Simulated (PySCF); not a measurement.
A series of related molecules.

All values: PBE0/pcSseg-1 (PySCF) at GFN2-xTB geometries, gas phase, one conformer each.

Question: Rank by dipole moment, highest first.
A. `[CH2:1]=[C:2]([C:3]([CH3:4])=[O:5])[C:6]([CH3:7])([CH3:8])[CH3:9]` with C1–C2–C3–C4 61°
B. `[CH2:1]=[C:2]([CH2:3][OH:4])[C:5]([CH3:6])([CH3:7])[CH3:8]` with C1–C2–C3–O4 18°, C2–C3–O4–H 55°
C. `[CH2:1]=[C:2]([CH2:3][C:4]#[N:5])[C:6]([CH3:7])([CH3:8])[CH3:9]` with C1–C2–C3–C4 -90°
D. `[CH2:1]=[C:2](/[CH:3]=[N:4]\[CH3:5])[C:6]([CH3:7])([CH3:8])[CH3:9]` with C1–C2–C3–N4 57°
E. `C=C(C#CC)C(C)(C)C`
F. `[CH2:1]=[C:2]([O:3][C:4]([F:5])([F:6])[F:7])[C:8]([CH3:9])([CH3:10])[CH3:11]` with C1–C2–O3–C4 1°

Answer: C (3.95 D), F (2.78 D), A (2.62 D), D (1.99 D), B (1.83 D), E (0.74 D).

Question: Rank by the highest Hirshfeld charge on any atom, highest value first.
A. `C=C(CC#N)C(C)(C)C`
B. `C=C(OC(F)(F)F)C(C)(C)C`
C. `C=C(SC)C(C)(C)C`
D. `C=C(CO)C(C)(C)C`
E. `C=C(C(F)F)C(C)(C)C`
F. `C=C(C(C)=O)C(C)(C)C`

Answer: B (+0.318 e), F (+0.175 e), D (+0.159 e), E (+0.147 e), A (+0.088 e), C (+0.055 e).

Question: Rank by the highest IAO charge on any atom, lowest value first.
A. `CC(C)(C(C(F)F)=C)C`
B. `C(C)(C(SC)=C)(C)C`
C. `C=C(/C=N\C)C(C)(C)C`
D. `C=C(C(C)=O)C(C)(C)C`
E. `C=C(CO)C(C)(C)C`
F. `CC(C)(C(=C)C(F)=C(F)F)C`

Answer: C (+0.155 e), B (+0.172 e), E (+0.346 e), D (+0.389 e), A (+0.440 e), F (+0.504 e).

All values together:

```csv
SMILES,formula,μ (D),HOMO (eV),LUMO (eV),lowest IAO charge (e),highest IAO charge (e),lowest Hirshfeld charge (e),highest Hirshfeld charge (e)
C=C(OC(F)(F)F)C(C)(C)C,C7H11F3O,2.78,-7.67,0.18,-0.417 (C),+0.950 (C),-0.136 (C),+0.318 (C)
C=C(/C=N\C)C(C)(C)C,C8H15N,1.99,-6.75,-0.47,-0.416 (C),+0.155 (H),-0.153 (N),+0.049 (H)
C=C(CO)C(C)(C)C,C7H14O,1.83,-7.18,0.44,-0.543 (O),+0.346 (H),-0.223 (O),+0.159 (H)
C=C(C(F)=C(F)F)C(C)(C)C,C8H11F3,1.98,-6.95,-0.73,-0.419 (C),+0.504 (C),-0.125 (C),+0.148 (C)
C=C(C(C)=O)C(C)(C)C,C8H14O,2.62,-7.15,-0.82,-0.471 (C),+0.389 (C),-0.215 (O),+0.175 (C)
C=C(CC#N)C(C)(C)C,C8H13N,3.95,-7.76,-0.19,-0.417 (C),+0.184 (H),-0.232 (N),+0.088 (C)
C=C(SC)C(C)(C)C,C7H14S,0.84,-6.09,0.55,-0.506 (C),+0.172 (H),-0.138 (C),+0.055 (H)
C=C(C#CC)C(C)(C)C,C9H14,0.74,-6.57,-0.33,-0.435 (C),+0.171 (H),-0.121 (C),+0.060 (H)
C=C(C(F)F)C(C)(C)C,C7H12F2,2.49,-7.82,-0.24,-0.417 (C),+0.440 (C),-0.121 (C),+0.147 (C)
```

Conformers: `[CH2:1]=[C:2]([O:3][C:4]([F:5])([F:6])[F:7])[C:8]([CH3:9])([CH3:10])[CH3:11]` with C1–C2–O3–C4 1°; `[CH2:1]=[C:2](/[CH:3]=[N:4]\[CH3:5])[C:6]([CH3:7])([CH3:8])[CH3:9]` with C1–C2–C3–N4 57°; `[CH2:1]=[C:2]([CH2:3][OH:4])[C:5]([CH3:6])([CH3:7])[CH3:8]` with C1–C2–C3–O4 18°, C2–C3–O4–H 55°; `[CH2:1]=[C:2]([C:3]([F:4])=[C:5]([F:6])[F:7])[C:8]([CH3:9])([CH3:10])[CH3:11]` with C1–C2–C3–F4 -136°; `[CH2:1]=[C:2]([C:3]([CH3:4])=[O:5])[C:6]([CH3:7])([CH3:8])[CH3:9]` with C1–C2–C3–C4 61°; `[CH2:1]=[C:2]([CH2:3][C:4]#[N:5])[C:6]([CH3:7])([CH3:8])[CH3:9]` with C1–C2–C3–C4 -90°; `[CH2:1]=[C:2]([S:3][CH3:4])[C:5]([CH3:6])([CH3:7])[CH3:8]` with C1–C2–S3–C4 0°; `[CH2:1]=[C:2]([CH:3]([F:4])[F:5])[C:6]([CH3:7])([CH3:8])[CH3:9]` with C1–C2–C3–F4 31°.

Cost: 9 timed runs behind this (PBE0/pcSseg-1 NMR shielding; inputs of 21 to 24 atoms) took 36 to 92 s of wall time each (median 56 s), on one thread of Arm Neoverse N1 or Arm Neoverse V1. The hosts were shared with other jobs.
